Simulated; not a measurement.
A set of 12 reactions (redistribution), with CCSD(T)/CBS values in kJ/mol:

| reaction | ΔE |
| --- | --- |
| `CS[SiH2]O[SiH3]` + `CC[BH][GeH3]` → `CS[SiH2][GeH3]` + `CCBO[SiH3]` | -45.1 |
| `[CH3][Sb]([CH3])[OH]` + `[GaH2][SeH]` → `[CH3][Sb]([OH])[GaH2]` + `C[SeH]` | 114.6 |
| `[CH3][Sb]([CH3])[OH]` + `B[SiH2]F` → `[CH3][SbH][CH3]` + `B[SiH](O)F` | -83.2 |
| `NCB(O)Cl` + `N=C[SiH2]O` → `N=CB(O)Cl` + `NC[SiH2]O` | -8.6 |
| `O=[C]([SiH3])[SnH3]` + `CNBO` → `C[NH][SnH3]` + `O=C([SiH3])BO` | 107.0 |
| `O=C[SiH2]F` + `COB(N)Br` → `O=C[SiH2]Br` + `COB(N)F` | -18.5 |
| `CBOC=[Se]` + `[CH3][GeH2][CH2]N` → `C[BH][GeH2][CH3]` + `NCOC=[Se]` | 134.1 |
| `ClC[SiH2][SnH3]` + `BP(N)[SiH3]` → `B[P]([SiH3])[SnH3]` + `N[SiH2]CCl` | -112.2 |
| `[NH2][GaH][SeH]` + `F[SiH](F)[AlH2]` → `F[SiH](F)[SeH]` + `[NH2][GaH][AlH2]` | 7.0 |
| `N[SiH](F)[SiH2]O` + `C[Si](S)(Cl)Cl` → `C[SiH](N)[SiH2]O` + `F[Si](S)(Cl)Cl` | 23.8 |
| `FB[SiH3]` + `CB(O)CO` → `OCBF` + `CB(O)[SiH3]` | -15.3 |
| `[SiH3][CH2][AlH][SiH2]Cl` + `[NH2][AlH][OH]` → `[AlH2][SiH2]Cl` + `[NH2][Al]([OH])[CH2][SiH3]` | 2.1 |

Gas-phase electronic energies from the program, PBE0-D4/def2-TZVP geometries. CCSD(T)/CBS is the MP2 limit (def2-TZVPP, def2-QZVPP) plus CCSD(T) − MP2 in def2-TZVPP, frozen cores. This one scheme is used for every species. DFT in def2-TZVPP. B3LYP here is the variant with VWN-RPA as its local correlation; programs differ in this. def2 core potentials past Kr. For Br, Ga, Ge, Sb, Se, Sn outer-core shells are correlated without core-valence functions, which leaves a few kJ/mol of doubt a bond. Scalar relativity is left out up to krypton. One conformer a species, not always the lowest. Close contacts that the SMILES don't draw, and that count in the energies: Cl···Al 2.50 Å in `[SiH3][CH2][AlH][SiH2]Cl`.

Question: Give the mean, mean absolute and largest difference (level minus CCSD(T)/CBS, kJ/mol) for: PBE-D4, B3LYP-D4, ωB97M-V, B2PLYP, PBE, r2SCAN, PBE0, B3LYP, SCS-MP2/def2-TZVPP, CCSD/def2-TZVPP, MP2/def2-QZVPP, SCS-MP2/def2-QZVPP, HF/CBS(def2), CCSD/CBS(def2). (Estimate.)

Answer: the program gave:
```json
{"level": "PBE-D4", "mean": "-1.1", "mean absolute": "9.2", "largest": "20.7"}
{"level": "B3LYP-D4", "mean": "-0.4", "mean absolute": "4.6", "largest": "13.5"}
{"level": "ωB97M-V", "mean": "-0.6", "mean absolute": "3.8", "largest": "7.1"}
{"level": "B2PLYP", "mean": "-1.0", "mean absolute": "3.6", "largest": "8.4"}
{"level": "PBE", "mean": "-1.8", "mean absolute": "9.3", "largest": "21.7"}
{"level": "r2SCAN", "mean": "-0.8", "mean absolute": "5.5", "largest": "14.9"}
{"level": "PBE0", "mean": "-2.3", "mean absolute": "7.0", "largest": "-13.9"}
{"level": "B3LYP", "mean": "-1.6", "mean absolute": "6.6", "largest": "14.3"}
{"level": "SCS-MP2/def2-TZVPP", "mean": "-0.4", "mean absolute": "2.7", "largest": "-6.5"}
{"level": "CCSD/def2-TZVPP", "mean": "-1.2", "mean absolute": "2.5", "largest": "-10.1"}
{"level": "MP2/def2-QZVPP", "mean": "0.7", "mean absolute": "2.8", "largest": "-9.0"}
{"level": "SCS-MP2/def2-QZVPP", "mean": "0.2", "mean absolute": "2.5", "largest": "-7.3"}
{"level": "HF/CBS(def2)", "mean": "-2.8", "mean absolute": "7.5", "largest": "-26.0"}
{"level": "CCSD/CBS(def2)", "mean": "-0.3", "mean absolute": "1.3", "largest": "-4.8"}
```

The largest T1 diagnostic in the set is 0.017, for `CBOC=[Se]` (customary mark 0.02).

CCSD(T)/CBS is a level of theory with its own doubt, and the functionals carry their triple-zeta basis error, so these figures describe this set and don't rank the functionals.

Wall-clock times of runs on species here (5 to 14 atoms): PBE-D4/def2-TZVPP single point (47 runs), 1.1 to 6.6 s each on 2 to 4 threads; B3LYP-D4/def2-TZVPP single point (47 runs), 1.5 to 12 s each on 2 to 4 threads; wB97M-V/def2-TZVPP single point (47 runs), 3.6 to 24 s each on 2 to 4 threads; CCSD(T)/def2-QZVPP single point (4 runs), 4.5 to 27 s each on one NVIDIA H100 GPU, with 2 threads; PBE0-D4/def2-TZVP relaxation (47 runs), 6.5 s to 4.6 min each on 2 to 4 threads, plus one NVIDIA H100 GPU for 2 of the runs; PBE0-D4/def2-TZVP vibrational analysis (32 runs), 31 s to 4.1 min each on 2 to 4 threads. They ran on various AMD EPYC, Arm Neoverse and Intel Xeon processors (where recorded). Some hosts and some GPUs were shared with other jobs. The program was a development build.
